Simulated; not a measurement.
Species: the fermium ion Fm40+. Configuration: [Kr] 4d10 4f14 (the NIST ground configuration).

All-electron calculation, scalar-relativistic Kohn-Sham, PBE, spin-polarised, spherical densities, finite nucleus; Fermi nuclear charge, rms radius 5.89 fm (estimated from 0.836 A^(1/3) + 0.57 fm). Program: a radial shooting solver on a logarithmic mesh with Libxc functionals.

Energy parts (eV):
| part | energy |
|---|---|
| total | -921274.32 |
| kinetic | 1129742.73 |
| electron-nucleus | -2284825.49 |
| Hartree | 247253.77 |
| exchange-correlation | -13445.33 |

Orbitals (lengths in bohr, moments of r in powers of bohr; r(max) is where P^2 peaks):
[
 {"orbital": "1s", "occ.": "2", "eigenvalue (eV)": "-143998.8", "<1/r>": "143.7", "r(max)": "0.006920", "<r^2>": "0.0002050", "<r>": "0.01200"},
 {"orbital": "2s", "occ.": "2", "eigenvalue (eV)": "-28964.79", "<1/r>": "33.96", "r(max)": "0.04224", "<r^2>": "0.003024", "<r>": "0.05030"},
 {"orbital": "2p", "occ.": "6", "eigenvalue (eV)": "-23563.64", "<1/r>": "26.93", "r(max)": "0.03706", "<r^2>": "0.002841", "<r>": "0.04808"},
 {"orbital": "3s", "occ.": "2", "eigenvalue (eV)": "-8514.234", "<1/r>": "12.43", "r(max)": "0.1202", "<r^2>": "0.01935", "<r>": "0.1299"},
 {"orbital": "3p", "occ.": "6", "eigenvalue (eV)": "-7040.237", "<1/r>": "10.49", "r(max)": "0.1251", "<r^2>": "0.02148", "<r>": "0.1360"},
 {"orbital": "3d", "occ.": "10", "eigenvalue (eV)": "-5927.473", "<1/r>": "9.625", "r(max)": "0.1026", "<r^2>": "0.01799", "<r>": "0.1242"},
 {"orbital": "4s", "occ.": "2", "eigenvalue (eV)": "-3226.100", "<1/r>": "5.513", "r(max)": "0.2652", "<r^2>": "0.08596", "<r>": "0.2762"},
 {"orbital": "4p", "occ.": "6", "eigenvalue (eV)": "-2737.919", "<1/r>": "4.759", "r(max)": "0.2867", "<r^2>": "0.1015", "<r>": "0.2993"},
 {"orbital": "4d", "occ.": "10", "eigenvalue (eV)": "-2308.459", "<1/r>": "4.323", "r(max)": "0.2877", "<r^2>": "0.1074", "<r>": "0.3062"},
 {"orbital": "4f", "occ.": "14", "eigenvalue (eV)": "-1881.546", "<1/r>": "4.014", "r(max)": "0.2434", "<r^2>": "0.09705", "<r>": "0.2908"}
]

The highest occupied level is 4f at -1881.5 eV. The density falls to 0.001 e/bohr^3 at r = 0.97 bohr.

The run behind this took 0.23 s of wall time on one thread (processor not recorded).
